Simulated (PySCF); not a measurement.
Isomers of C5H9ClOSi side by side.

PySCF, CAM-B3LYP/def2-SVPD, density fitting, gas phase; each molecule at its own GFN2-xTB geometry, one conformer. Singlet excitations by full TDDFT with frozen cores and triplets by Tamm–Dancoff TDDFT. 

Torsions of the conformers computed, which needn't be the lowest (atom-mapped SMILES):
- `[CH:1]#[C:2][Si@@H:3]([Cl:4])[C@@H:5]([CH3:6])[O:7][CH3:8]`: C2–Si3–C5–C6 -16°, Si3–C5–O7–C8 168°
- `[OH:1][CH2:2][C@@H:3]1[CH:4]=[C:5]1[SiH2:6][CH2:7][Cl:8]`: O1–C2–C3–C4 52°, C4–C5–Si6–C7 15°, C5–Si6–C7–Cl8 -60°, H–O1–C2–C3 -53°
- `[CH3:1][O:2][C@H:3]1[CH:4]=[C:5]1[SiH2:6][CH2:7][Cl:8]`: C1–O2–C3–C4 -139°, C4–C5–Si6–C7 -35°, C5–Si6–C7–Cl8 62°
- `[CH3:1][SiH2:2]/[CH:3]=[C:4](/[Cl:5])[C:6]([CH3:7])=[O:8]`: C1–Si2–C3–C4 -76°, C3–C4–C6–C7 -177°

The conformers of `COC1=C[C@@H](Cl)[SiH2]C1` aren't listed.

Reference: `C#C[Si@@H](Cl)[C@@H](C)OC`, with HOMO energy -9.07 eV, LUMO energy 0.57 eV, lowest singlet excitation 6.02 eV, lowest triplet excitation 5.01 eV and mean polarisability 100.2 au.

Changes against it:

| molecule | Δ electronic energy (kcal/mol) | Δ HOMO energy (eV) | Δ LUMO energy (eV) | Δ lowest singlet excitation (eV) | Δ lowest triplet excitation (eV) | Δ mean polarisability (au) |
| --- | --- | --- | --- | --- | --- | --- |
| C[SiH2]/C=C(/Cl)C(C)=O | -9.4 | -0.10 | -1.80 | -2.05 | -1.78 | +3.5 |
| COC1=C[C@@H](Cl)[SiH2]C1 | -4.8 | +0.98 | +0.39 | +0.06 | -0.71 | +1.9 |

Rows whose labels were lost:

| row | Δ electronic energy (kcal/mol) | Δ HOMO energy (eV) | Δ LUMO energy (eV) | Δ lowest singlet excitation (eV) | Δ lowest triplet excitation (eV) | Δ mean polarisability (au) |
| --- | --- | --- | --- | --- | --- | --- |
| P | +44.2 | +0.34 | -0.32 | -0.80 | -0.86 | +1.1 |
| Q | +39.8 | +0.39 | -0.28 | -0.62 | -1.19 | -0.3 |

Q: Which row belongs to which of `OC[C@@H]1C=C1[SiH2]CCl` and `CO[C@H]1C=C1[SiH2]CCl`?

A: P = `CO[C@H]1C=C1[SiH2]CCl` and Q = `OC[C@@H]1C=C1[SiH2]CCl`. P and Q are told apart most clearly by the electronic energy (+44.2 against +39.8 kcal/mol).

Q: Which row has the smallest HOMO–LUMO gap and which the largest, and does the HOMO or the LUMO shift more there?

A: Smallest, counted from the reference: `C[SiH2]/C=C(/Cl)C(C)=O`, -1.70 eV (HOMO -0.10, LUMO -1.80), the larger shift being that of the LUMO. Largest: `COC1=C[C@@H](Cl)[SiH2]C1`, -0.59 eV (HOMO +0.98, LUMO +0.39), the larger shift being that of the HOMO. The gap of the reference itself lies above all of them.

Timing: 5 timed runs behind this (TDDFT CAM-B3LYP/def2-SVPD; inputs of 17 atoms) took 2 to 2.5 min of wall time each (median 2.2 min), on one thread of Arm Neoverse N1. The hosts were shared with other jobs, which can slow a run.
